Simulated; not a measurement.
Trial structure: [GeO2F]−, start shape: pyramidal, angles summing to 284°.

```xyz
4

Ge     0.0099     0.0172     0.6608
O      1.3934     0.0172    -0.2037
O     -0.6818     1.2153    -0.2037
F     -0.7215    -1.2497    -0.2533
```
Charge -1, spin multiplicity 1.

The numbers are results of PBE0-D3(BJ)/def2-TZVPD, restricted, not measurements.

After 7 energy evaluations the energy has fallen by 3.99 eV and the intended bonds are there, in a shape that is planar with angles of 110°, 110° and 140°. The end point (C2v): minimum.

Final distances Ge1–O2 1.657 Å, Ge1–O3 1.657 Å, Ge1–F4 1.784 Å; angles at Ge1 110, 110, 140°.

Bonds are judged by distance (1.2 times the sum of covalent radii, 1.32 for bridging hydrogen, 1.5 where pieces are held stiffly; atoms across a flat four-ring of two O, N, S or halogen bridges, and doubly bridged s-block atoms, are not joined).
